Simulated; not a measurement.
Compare A (`C/C(O)=C/Br`) with its isomer B (`O/C=C\CBr`).

Program: an electronic-structure code. Geometries: PBE0-D4/def2-TZVP. ΔE: electronic, gas phase. CCSD(T)/CBS is the MP2 limit (def2-TZVPP, def2-QZVPP) plus CCSD(T) − MP2 in def2-TZVPP, frozen cores. Double bonds are as drawn, so ΔE can hold a change between cis and trans. Functionals use def2-TZVPP. B3LYP here is the variant with VWN-RPA as its local correlation; programs differ in this. For Br outer-core shells are correlated without core-valence functions, which leaves a few kJ/mol of doubt a bond. Scalar relativity is left out up to krypton. One conformer a species, not always the lowest.

Problem. Which isomer does CCSD(T)/CBS put lower? Give the gap. (Best estimate.)

Solution. The program gave: A, by 6.0 kcal/mol.

Problem. Give E(B) − E(A) in kcal/mol with ωB97M-V, CCSD/def2-TZVPP, CCSD(T)/def2-TZVPP, B2PLYP, B3LYP, PBE-D4, MP2/def2-TZVPP. (An estimate is asked.)

Solution. The calculation gave: ωB97M-V 6.4, CCSD/def2-TZVPP 5.9, CCSD(T)/def2-TZVPP 6.3, B2PLYP 5.7, B3LYP 5.0, PBE-D4 6.4, MP2/def2-TZVPP 6.9. None reverses the order clearly.

Largest T1 diagnostic: 0.011.

In def2-TZVPP, CCSD(T) changes the Hartree–Fock value by +2.1 kcal/mol (the triples alone add +0.4 kcal/mol) and MP2 changes it by +2.8 kcal/mol.

Wall times of runs on species here (10 atoms): PBE-D4/def2-TZVPP single point (2 runs), 2.6 to 2.7 s each; B97M-V/def2-TZVPP single point, 10 s; PBE0-D4/def2-TZVP relaxation (2 runs), 26 to 39 s each; CCSD(T)/def2-TZVPP single point (2 runs), 3.9 to 4.5 min each. They ran on 4 threads of Arm Neoverse V1. The hosts were shared, and the program was a development build.
